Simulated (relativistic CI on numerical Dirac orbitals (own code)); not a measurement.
Rg LXXXVI: q coefficients and field-shift factors

Calculated at this level of theory: Dirac-Coulomb-Breit CI, KLI orbitals optimised for each configuration, derivatives by finite differences, unscaled Slater integrals, QED left out (own radial code, finite nucleus).

Configuration list (outside the closed core [Ne]): 3s2 3p6 3d8, 3s2 3p5 3d9, 3s2 3p4 3d10, 3s 3p6 3d9, 3p6 3d10, 3s2 3p6 3d7 4s, 3s 3p5 3d10, 3s2 3p6 3d7 4p. Levels of other configurations are missing.

With x = (α/α₀)² − 1 an excitation energy changes as ω = ω₀ + qx; K = 2q/ω₀ is the relative enhancement. Terms are leading LS components, so labels can repeat. The field-shift factor is F = δν/δ⟨r²⟩ for the transition from the lowest level.

Lowest level 3s2 3p6 3d8 3F_4.

| Level | ω₀ (cm⁻¹) | q (cm⁻¹) | F (GHz/fm²) |
| --- | --- | --- | --- |
| 3s2 3p6 3d8 1D_2 | 132583 | 23530 | 4.85 |
| 3s2 3p6 3d8 1S_0 | 433514 | 63040 | 28.8 |
| 3s2 3p6 3d8 3F_3 | 3683229 | 3.897e+06 | 987 |
| 3s2 3p6 3d8 3P_2 | 3818709 | 3.907e+06 | 990 |
| 3s2 3p6 3d8 1G_4 | 3863521 | 3.873e+06 | 994 |
| 3s2 3p6 3d8 3P_1 | 3906591 | 3.938e+06 | 999 |
| 3s2 3p6 3d8 3F_2 | 7464740 | 7.802e+06 | 1970 |
| 3s2 3p6 3d8 3P_0 | 7811565 | 7.849e+06 | 2000 |
| 3s2 3p5 3d9 3F°_4 | 8832960 | 4.456e+06 | 1870 |
| 3s2 3p5 3d9 1D°_2 | 8978868 | 4.483e+06 | 1870 |
| 3s2 3p5 3d9 3D°_3 | 9198405 | 4.498e+06 | 1890 |
| 3s2 3p5 3d9 1P°_1 | 9355701 | 4.527e+06 | 1830 |
| 3s2 3p5 3d9 3D°_2 | 12722007 | 8.369e+06 | 2870 |
| 3s2 3p5 3d9 3F°_3 | 12840925 | 8.36e+06 | 2850 |
| 3s2 3p5 3d9 3P°_0 | 12845677 | 8.404e+06 | 2870 |
| 3s2 3p5 3d9 3P°_1 | 12849266 | 8.38e+06 | 2870 |
| 3s2 3p4 3d10 3P_2 | 18115390 | 8.961e+06 | 3680 |
| 3s2 3p4 3d10 1S_0 | 18406342 | 8.989e+06 | 3700 |
| 3s2 3p5 3d9 3P°_2 | 30248327 | 4.182e+07 | -63200 |
| 3s2 3p5 3d9 3F°_3 | 30319491 | 4.18e+07 | -63200 |
| 3s2 3p6 3d7 4s 5F_5 | 32467616 | -1.647e+07 | 115000 |
| 3s2 3p6 3d7 4s 3F_4 | 32524282 | -1.644e+07 | 115000 |
| 3s2 3p6 3d7 4s 3P_2 | 32688627 | -1.643e+07 | 115000 |

At this charge energies of transitions that change n are usually good to better than 1 %, and those within a shell (Δn = 0) to a few per cent.

Task: Which transition from the lowest level has the largest |K|?

Result: 3s2 3p5 3d9 3P°_2 at 30248327 cm⁻¹, K = 2.76.
